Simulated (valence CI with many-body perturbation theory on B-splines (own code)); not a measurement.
Questions on Rf32+

Calculated by valence CI with perturbative core correlation (CI+MBPT): four valence electrons over a frozen Dirac-Fock core [Xe] 4f14, a basis of 9 s, 9 p, 10 d, 8 f, 5 g, 3 h, 1 i functions for each j, with the one-electron correlation potential Σ1, the two-electron term Σ2, the three-electron term Σ3, Breit, model QED; selected CI, second order for the rest (own B-spline code, finite nucleus).

The last digits are not significant, and no measured levels were compared; by estimate large intervals hold to a few tenths of a per cent, small ones and those within an open d or f shell to about a per cent. The list stops below the first excitations out of the core. Only levels of the ground parity were solved; by the run's estimate the other parity begins above the list, which can be wrong where configurations are misplaced.

Levels are named by their leading jj configuration (3d3/2^4 stands for four electrons in 3d with j = 3/2), which in mixed levels can hold well under half, so a name can repeat and another be missing.

Rates and lifetimes use the calculated energies. Strong lines usually hold to 10 to 20 %, long lifetimes can be off by a factor of two.

Task: What is the ground level?

Result: (5d3/2^4) J=0, composition 61 % 5d4 3P + 25 % 5d4 5D + 15 % 5d4 1S.

Task: How well does LS coupling describe the low levels?

Result: Among the lowest 20 levels the leading LS term, summed over configurations, holds 49 % on average. For single configurations the figures are 48 % in LS and 98 % in jj coupling. Terms mix most in the J = 4 level at 25.76 eV, where the leading one holds 28 %.

Task: Name the longest-lived excited levels whose lifetime is computed, and their main decay.

Result: (5d3/2^3 5d5/2) J=3 at 27.29 eV lives 57.6 ms, mostly by M1 to (5d3/2^3 5d5/2) J=4. The lifetime of (5d3/2^3 5d5/2) J=4 is too uncertain to give, and may be longer.

Task: What is the ionisation energy?

Result: 1037.2 eV; NIST lists 1036 ± 4 eV (theoretical).

Time and hardware: the calculation behind this took 2.6 min (wall time) on one thread of AMD EPYC 7R43 (Zen 3). The host was shared, so the time is rough.
